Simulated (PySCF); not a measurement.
# Oscillator strengths, rates and cross-sections

Compound: cyclo-(H2SnNMe)2, C2H10N2Sn2.
Z-matrix (Å and degrees, PBE0-D3(BJ)/def2-SVP geometry), rows numbered from 1:
```
Sn
H   1  1.7283
H   1  1.7217  2  110.19
N   1  2.0503  2  115.88  3   132.66
C   4  1.4378  1  130.00  2   -53.41
Sn  4  2.0495  1   97.08  2   108.64
H   6  1.7219  4  114.82  1   120.59
H   6  1.7282  4  116.34  1  -108.87
N   1  2.0500  2  115.94  3  -133.01
C   9  1.4376  1  129.83  2    52.99
H   5  1.1055  4  111.48  1   -42.85
H   5  1.1055  4  111.52  1  -160.40
H   5  1.1103  4  114.72  1    78.35
H  10  1.1055  9  111.52  1    43.52
H  10  1.1104  9  114.74  1   -77.72
H  10  1.1055  9  111.50  1   161.06
```

Method used: PySCF, TDDFT B3LYP/def2-SVPD, vertical, gas phase, core orbitals frozen in the response, def2 core potentials past Kr. Spin–orbit coupling is left out.

A / s⁻¹ = 0.6670 f (ν̃ / cm⁻¹)² and τ = 1/A in vacuum; |μ| follows from f = (2/3) ΔE |μ|² (atomic units, 1 au = 2.5417 D); ∫σ dE = 109.76 f Mb·eV.

These lifetimes count emission to the ground state at the vertical energy alone; relaxation of the geometry and all other decay channels are left out.

Energies and rates of the computed singlets with f of 0.002 or more:

```json
{"state": "S4", "E (eV)": "4.77", "A (s⁻¹)": "4.41×10⁶"}
{"state": "S5", "E (eV)": "4.84", "A (s⁻¹)": "6.59×10⁷"}
{"state": "S7", "E (eV)": "5.02", "A (s⁻¹)": "3.12×10⁶"}
```

Task: Which f and |μ| stand behind these rates?

Result: f = A / (0.6670 ν̃²), and |μ| follows from f:

| state | f | \|μ\| (D) | τ | main configurations (H = HOMO, L = LUMO) |
| --- | --- | --- | --- | --- |
| S4 | 0.0045 | 0.50 | 230 ns | H→L+2 (95%) |
| S5 | 0.065 | 1.88 | 15 ns | H-1→L+1 (98%) |
| S7 | 0.0029 | 0.39 | 320 ns | H→L+4 (98%) |

Task: What is the integrated cross-section of all computed states together?

Result: Σf = 0.076 over S1 to S10, so 109.76 × Σf ≈ 8.37 Mb·eV.

Task: How much energy does a mole of photons resonant with S5 carry?

Result: 4.838 eV × 96.485 = 467 kJ/mol (112 kcal/mol).

Task: Which computed singlets stay under f = 0.002?

Result: S1 (3.45 eV, f 0.0014), S2 (3.83 eV, f 0.0009), S3 (4.30 eV, f 0.0005), S6 (4.86 eV, f 0.0004), S8 (5.25 eV, f 0.0000), S9 (5.43 eV, f 0.0003) and S10 (5.44 eV, f 0.0005).

The vertical ionisation energy (ΔSCF) is 7.45 eV, 2.01 eV above S10.

One conformer stands for the species.

Time and hardware: the TDDFT B3LYP/def2-SVPD run behind this (16 atoms in its input) needed 3.4 min (wall time) on one thread of Arm Neoverse V1, with a peak memory of 1.2 GiB. The host was shared with other jobs, which can slow a run.
